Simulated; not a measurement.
Q: The mean radii <r> (bohr) of the occupied orbitals of an atom or ion are listed with their occupations. Calculated with a radial shooting solver on a logarithmic mesh with Libxc functionals: scalar-relativistic Kohn-Sham, r2SCAN, spin-polarised, spherical densities, finite nucleus; meta-GGA in the generalised Kohn-Sham scheme; Fermi nuclear charge, rms radius of each element as measured or else 0.836 A^(1/3) + 0.57 fm.

orbital  occ.      <r>
1s          2  0.01322
2s          2  0.05534
2p          6  0.05182
3s          2   0.1403
3p          6   0.1438
3d         10   0.1301

Name the element and its charge. Open shells, if any, are filled with parallel spins first.

A: Z = 94, plutonium, charge +66: Pu66+ in [Ar] 3d10. The 1s radius gives Z: for a bare nucleus <r> = (2 gamma + 1)/(2Z) with gamma = sqrt(1 - (Z/c)^2), 0.01306 bohr for Z = 94, and screening makes it slightly larger (0.01322 here). The occupations add up to 28, and the charge is Z minus that.

Run time: the run behind this took 0.15 s (wall time) on one thread (processor not recorded).
